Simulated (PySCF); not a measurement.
C₄H₁₆Ga₂N₂, singlet, geometry from GFN2-xTB (such geometries of metal compounds can be far from the true shape). Base run: DF-CAMB3LYP/def2-SV(P) (PySCF).

The PySCF input:
```python
from pyscf import gto, scf, dft

mol = gto.Mole()
mol.atom = '''
    Ga    1.48602766   -0.02870464    0.00277676
    Ga   -1.48602811    0.02870452   -0.00252355
    N     0.02735221    1.41668289    0.00722239
    H     0.04076898    2.03652069   -0.80235586
    H     0.03768029    2.02679436    0.82422060
    C     2.29678491   -0.04527347    1.85729481
    H     2.90717867   -0.93629458    2.02914745
    H     1.50838124   -0.03041697    2.61620418
    H     2.94112821    0.82134301    2.03000868
    C     2.28608292   -0.04324711   -1.85631290
    H     2.89525504   -0.93410565   -2.03310112
    H     2.92920581    0.82359563   -2.03223986
    H     1.49282297   -0.02755555   -2.61019969
    N    -0.02737561   -1.41668884    0.00583406
    H    -0.03788947   -2.03578903   -0.80435127
    H    -0.04063103   -2.02754412    0.82223400
    C    -2.30342741    0.04358567    1.84909087
    H    -2.94838423   -0.82318670    2.01870474
    H    -2.91443469    0.93445089    2.01956597
    H    -1.51774898    0.02803671    2.61080744
    C    -2.27941464    0.04494146   -1.86445493
    H    -2.92190140   -0.82173964   -2.04347534
    H    -1.48345757    0.02993521   -2.61550753
    H    -2.88795063    0.93596164   -2.04261408
'''
mol.basis = 'def2-sv(p)'
mol.verbose = 3
mol.build()

mf = dft.RKS(mol)
mf.xc = 'camb3lyp'
mf = mf.density_fit(auxbasis='def2-universal-jkfit')
mf.kernel()
mf.analyze()
```

The base run was repeated with changes; each row names its change, and settings that it needs were set with it.

```csv
change,ΔE vs base (mEh),grid points,electrons on the grid,outcome
base,0.000,283016,116.00005,converged
grids.becke_scheme = stratmann,0.009,283016,116.00003,converged
grids.level = 1,-0.045,85344,116.00085,converged
grids.prune = dft.gen_grid.sg1_prune,-,-,-,stopped with an error
grids.level = 5,0.005,723336,115.99999,converged
grids.radi_method = delley,0.006,303464,116.00004,converged
grids.level = 7,0.006,1495432,116.00001,converged
grids.level = 2,0.014,179352,116.00027,converged
"grids.atom_grid = (30, 110)",27.846,59088,115.99558,converged
grids.prune = off,0.001,455624,116.00002,converged
grids.level = 0,70.241,21240,116.00200,converged
```

- grids.prune = dft.gen_grid.sg1_prune: ended with `IndexError: index 31 is out of bounds for axis 0 with size 19`
